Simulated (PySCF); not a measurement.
# Fr(79+): ionisation energy

Fr(79+) [He] 2s2 2p4 (3P) → Fr(80+) [He] 2s2 2p3 (4S), as a difference of total energies. Calculation: PySCF 2.14, in an even-tempered Gaussian basis (18 s from 62 bohr⁻², ratio 2.2; 13 p from 80 bohr⁻², ratio 2.2; 5 d from 310 bohr⁻², ratio 2.4; 5 f from 460 bohr⁻², ratio 2.4; 4 g from 690 bohr⁻², ratio 2.4); scalar relativity by spin-free X2C-1e. Correlated levels: nothing frozen; virtual orbitals above 40 to 60 times the deepest correlated orbital energy dropped. The calculations carry no spin-orbit coupling.

```tsv
method	ionisation energy (eV)
UHF	24039.5
LDA	24028.1
PBE	24043.2
PBE0	24042.7
r2SCAN	24047.2
BHandHLYP	24043.3
PW91	24045.6
MP2 (all electrons)	24041.4
SCS-MP2 (all electrons)	24041.5
```

Spin-orbit coupling is strong in these open shells (close to jj coupling). The scalar numbers leave it out and a first-order estimate fails, so it can dominate the gap to the real levels.

For this ion Breit and QED terms and the two-electron picture change, all absent here, outweigh the differences among the correlated methods.

For comparison: 23170 ± 140 eV (theoretical estimate listed by NIST; NIST Atomic Spectra Database, ionization energies).
